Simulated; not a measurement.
`BOC(F)Cl` at its PBE0-D4/def2-TZVP geometry, where that method's forces vanish. The species carries charge 0 and has multiplicity 1.

```json
{"atom": "B1", "x (Å)": "-0.1629", "y (Å)": "1.3144", "z (Å)": "0.4486"}
{"atom": "O2", "x (Å)": "-0.5254", "y (Å)": "0.0093", "z (Å)": "0.4997"}
{"atom": "C3", "x (Å)": "0.0290", "y (Å)": "-0.9173", "z (Å)": "-0.3454"}
{"atom": "F4", "x (Å)": "-0.9669", "y (Å)": "-1.5650", "z (Å)": "-0.9698"}
{"atom": "Cl5", "x (Å)": "0.9798", "y (Å)": "-2.0896", "z (Å)": "0.5842"}
{"atom": "H6", "x (Å)": "0.6560", "y (Å)": "1.6690", "z (Å)": "-0.3516"}
{"atom": "H7", "x (Å)": "-0.6994", "y (Å)": "2.0437", "z (Å)": "1.2220"}
{"atom": "H8", "x (Å)": "0.6898", "y (Å)": "-0.4645", "z (Å)": "-1.0877"}
```

(1) For each bond, give half the difference of the two atoms' forces along it (eV/Å; positive pushes the atoms apart) under PBE-D4, r2SCAN-D4, B3LYP-D4, ωB97M-V in def2-TZVPP. (Best estimate.)

Answers

(1) Computed: 
| bond | length (Å) | PBE-D4 | r2SCAN-D4 | B3LYP-D4 | ωB97M-V |
| --- | --- | --- | --- | --- | --- |
| B1–O2 | 1.355 | 0.16 | 0.11 | 0.04 | 0.14 |
| B1–H6 | 1.199 | -0.01 | -0.07 | -0.09 | -0.12 |
| B1–H7 | 1.191 | 0.00 | -0.08 | -0.15 | -0.16 |
| O2–C3 | 1.371 | 0.40 | 0.21 | 0.18 | 0.18 |
| C3–F4 | 1.342 | 0.52 | 0.23 | 0.32 | 0.23 |
| C3–Cl5 | 1.773 | 0.18 | 0.18 | 0.24 | -0.01 |
| C3–H8 | 1.092 | -0.04 | -0.18 | -0.24 | -0.23 |

B3LYP here is the variant with VWN-RPA as its local correlation; programs differ in this.

Wall times of runs on this molecule (8 atoms): PBE-D4/def2-TZVPP single point, 3.5 s; PBE0-D4/def2-TZVPP single point, 4 s; r2SCAN-D4/def2-TZVPP single point, 7 s; B97M-V/def2-TZVPP single point, 14 s; PBE0-D4/def2-TZVP relaxation, 54 s; PBE0-D4/def2-TZVP vibrational analysis, 2.7 min. They ran on 2 threads of Arm Neoverse V1. The hosts were shared, so the times are rough. The program was a development build.
